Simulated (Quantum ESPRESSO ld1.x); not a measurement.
The mean radii <r> (bohr) of the occupied orbitals of an atom or ion are listed with their occupations. Method: scalar-relativistic Kohn-Sham, LDA (Slater exchange, Perdew-Wang correlation), spin-polarised, spherical densities, point nucleus; computed with ld1.x of Quantum ESPRESSO 7.5.

| orbital | occ. | <r> |
|---|---|---|
| 1s up | 1 | 0.01177 |
| 1s down | 1 | 0.01177 |
| 2s up | 1 | 0.04941 |
| 2s down | 1 | 0.04941 |
| 2p up | 3 | 0.04752 |
| 2p down | 3 | 0.04752 |
| 3s up | 1 | 0.1279 |
| 3s down | 1 | 0.1279 |
| 3p up | 3 | 0.1347 |
| 3p down | 3 | 0.1347 |
| 3d up | 5 | 0.1231 |
| 3d down | 5 | 0.1231 |
| 4s up | 1 | 0.2745 |
| 4s down | 1 | 0.2745 |
| 4p up | 3 | 0.3005 |
| 4p down | 3 | 0.3005 |
| 4d up | 5 | 0.3104 |
| 4d down | 5 | 0.3104 |
| 4f up | 7 | 0.2996 |
| 4f down | 7 | 0.2996 |
| 5s up | 1 | 0.5549 |
| 5s down | 1 | 0.5549 |
| 5p up | 3 | 0.6323 |
| 5p down | 3 | 0.6323 |
| 5d up | 5 | 0.7311 |
| 5d down | 5 | 0.7307 |
| 6s up | 1 | 1.232 |
| 6s down | 1 | 1.231 |
| 6p up | 3 | 1.583 |
| 6p down | 2 | 1.585 |
| 5f up | 7 | 1.102 |
| 5f down | 7 | 1.099 |

Name the element and its charge. Open shells, if any, are filled with parallel spins first.

Answer. Z = 101, mendelevium, charge +2: Md2+ in [Hg] 5f14 6p5. The 1s radius gives Z: for a bare nucleus <r> = (2 gamma + 1)/(2Z) with gamma = sqrt(1 - (Z/c)^2), 0.01164 bohr for Z = 101, and screening makes it slightly larger (0.01177 here). The occupations add up to 99, and the charge is Z minus that.

Time and hardware: the calculation behind this took 1.2 s of wall time on one thread (processor not recorded).
